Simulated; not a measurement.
U+, 91 electrons, occupied as [Rn] 5f3 7s2. Calculated with a radial shooting solver on a logarithmic mesh with Libxc functionals: Dirac Kohn-Sham, PBE, spin-unpolarised, spherical densities, finite nucleus; open shells fill j = l - 1/2 first; Fermi nuclear charge, rms radius 5.8571 fm.

X-ray form factor f0, the Fourier transform of the density (f0(0) = 91):

sin(theta)/lambda (1/angstrom)  f0 (electrons)
0.05                                    89.537
0.1                                     85.941
0.15                                    81.550
0.2                                     77.086
0.25                                    72.763
0.3                                     68.675
0.4                                     61.431
0.5                                     55.390
0.6                                     50.245
0.8                                     41.867
1                                       35.452
1.25                                    29.259
1.5                                     24.359
2                                       17.733

Cost: the calculation behind this took 0.23 s (wall time) on one thread (processor not recorded).
